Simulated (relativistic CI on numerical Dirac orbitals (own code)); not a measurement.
# Level scheme of Am XLV

These numbers are calculated, not measured: Dirac-Coulomb-Breit CI, KLI orbitals optimised for each configuration, model QED (radiative potential, 1s self-energy scaled to tabulated hydrogen-like ionisation energies), unscaled Slater integrals (own radial code, finite nucleus).

Configurations in the expansion (outside the closed core [Ar] 3d10 4p6 4d10): 4s2 4f5, 4s2 4f4 5s, 4s2 4f4 5p, 4s2 4f3 5s2, 4s 4f6, 4s2 4f3 5s 5p, 4s2 4f3 5p2, 4s2 4f4 6s. Levels of other configurations are missing.

The lowest level is 4s2 4f5 4G°_5/2, with 36 % of that term; Hund's rules for 4s2 4f5 give 6H° with J = 5/2, of which the calculation keeps J, while another term leads.

```
No.  Configuration  Term     J   E (eV)   %  Next component (%)  jj configuration (%)
  1        4s2 4f5   4G°   5/2   0.0000  36              22 6H°          4f5/2^5 (92)
  2        4s2 4f5   6H°   7/2  12.2634  47              35 4G°    4f5/2^4 4f7/2 (93)
  3        4s2 4f5   6H°   5/2  13.8979  32              14 4D°    4f5/2^4 4f7/2 (89)
  4        4s2 4f5   4F°   3/2  14.7488  36              36 6F°    4f5/2^4 4f7/2 (95)
  5        4s2 4f5   6F°   1/2  16.4448  45              33 4D°    4f5/2^4 4f7/2 (88)
  6        4s2 4f5   2L°  15/2  17.6305  27              22 4M°    4f5/2^4 4f7/2 (97)
  7        4s2 4f5   6H°   9/2  17.6723  36              16 4I°    4f5/2^4 4f7/2 (79)
  8        4s2 4f5   4I°  11/2  19.4511  23              18 6H°    4f5/2^4 4f7/2 (85)
  9        4s2 4f5   4I°  13/2  20.1661  22              20 4L°    4f5/2^4 4f7/2 (86)
 10        4s2 4f5   6F°   7/2  20.8752  27              18 4F°    4f5/2^4 4f7/2 (70)
 11        4s2 4f5   4G°   9/2  23.7183  17              17 2G°    4f5/2^4 4f7/2 (72)
 12        4s2 4f5   4P°   5/2  26.1298  21              19 6F°    4f5/2^4 4f7/2 (68)
 13        4s2 4f5   4G°  11/2  26.8812  28              20 2H°    4f5/2^4 4f7/2 (68)
 14        4s2 4f5   4P°   3/2  29.2018  29              23 6P°    4f5/2^4 4f7/2 (82)
 15        4s2 4f5   4I°   9/2  29.2492  27              23 6H°  4f5/2^3 4f7/2^2 (84)
 16        4s2 4f5   6F°   5/2  29.7263  27              24 6H°  4f5/2^3 4f7/2^2 (88)
 17        4s2 4f5   4M°  15/2  30.3780  34              30 4I°  4f5/2^3 4f7/2^2 (95)
 18        4s2 4f5   4F°   3/2  30.8835  51              31 6F°  4f5/2^3 4f7/2^2 (93)
 19        4s2 4f5   6H°  11/2  30.8901  37              32 4K°  4f5/2^3 4f7/2^2 (79)
 20        4s2 4f5   6H°  13/2  31.5107  36              34 4L°  4f5/2^3 4f7/2^2 (84)
 21        4s2 4f5   2P°   1/2  31.9456  56              37 6F°  4f5/2^3 4f7/2^2 (87)
 22        4s2 4f5   2G°   7/2  32.4240  27              24 4H°  4f5/2^3 4f7/2^2 (74)
 23        4s2 4f5   4M°  17/2  32.4644  55              18 4L°  4f5/2^3 4f7/2^2 (99)
 24        4s2 4f5   4G°   7/2  34.0921  40              13 6H°  4f5/2^3 4f7/2^2 (86)
 25        4s2 4f5   6F°   9/2  35.3238  28              26 4I°  4f5/2^3 4f7/2^2 (72)
 26        4s2 4f5   2D°   5/2  35.4999  22              17 2F°  4f5/2^3 4f7/2^2 (67)
 27        4s2 4f5   4L°  15/2  35.5584  50              23 4K°  4f5/2^3 4f7/2^2 (94)
 28        4s2 4f5   4M°  19/2  35.7187  34              34 2N°  4f5/2^3 4f7/2^2 (92)
 29        4s2 4f5   4H°   9/2  35.8733  30              25 4G°  4f5/2^3 4f7/2^2 (87)
 30        4s2 4f5   2N°  21/2  36.0511  46              29 2O°  4f5/2^3 4f7/2^2 (97)
 31        4s2 4f5   2M°  17/2  36.7693  49              28 2L°  4f5/2^3 4f7/2^2 (97)
 32        4s2 4f5   4H°  11/2  36.8081  24              23 4I°  4f5/2^3 4f7/2^2 (89)
 33        4s2 4f5   4P°   3/2  36.9556  35              14 2D°  4f5/2^3 4f7/2^2 (84)
 34        4s2 4f5   4K°  13/2  37.0990  51              26 2K°  4f5/2^3 4f7/2^2 (93)
 35        4s2 4f5   4I°  13/2  37.6007  31              30 2K°  4f5/2^3 4f7/2^2 (94)
 36        4s2 4f5   4D°   7/2  37.6362  29              28 6P°  4f5/2^3 4f7/2^2 (48)
 37        4s2 4f5   4G°   5/2  38.6331  37              35 4F°  4f5/2^3 4f7/2^2 (85)
 38        4s2 4f5   4F°   9/2  38.9666  25              20 2G°  4f5/2^3 4f7/2^2 (88)
 39        4s2 4f5   2I°  11/2  39.1372  26              25 6F°  4f5/2^3 4f7/2^2 (60)
 40        4s2 4f5   2K°  15/2  40.4196  38              24 4I°  4f5/2^3 4f7/2^2 (89)
 41        4s2 4f5   4G°   5/2  41.0284  37              28 6P°  4f5/2^3 4f7/2^2 (88)
 42        4s2 4f5   4D°   7/2  41.3959  20              19 4G°  4f5/2^3 4f7/2^2 (72)
 43        4s2 4f5   2H°  11/2  41.7926  43              19 4I°  4f5/2^3 4f7/2^2 (88)
 44        4s2 4f5   2D°   3/2  42.3665  25              18 4F°  4f5/2^3 4f7/2^2 (92)
 45        4s2 4f5   4H°   7/2  42.4643  20              20 2G°  4f5/2^3 4f7/2^2 (82)
```

Energies count from the lowest computed level; ° marks odd parity. Filled j subshells are mostly left out of the jj labels.

The mean weight of the leading LS term, summed over parents, in these 45 levels is 34 %, and that of the leading jj configuration (from the same eigenvectors) 84 %, so the LS labels are nominal.

At this charge energies of transitions that change n are usually good to better than 1 %, and those within a shell (Δn = 0) to a few per cent.

LS names give the leading component of a level, which can be under half, so a name can repeat, a term be missing and a line seem to break the LS rules.

Cost: the run behind this took 3 s on one thread (processor not recorded).
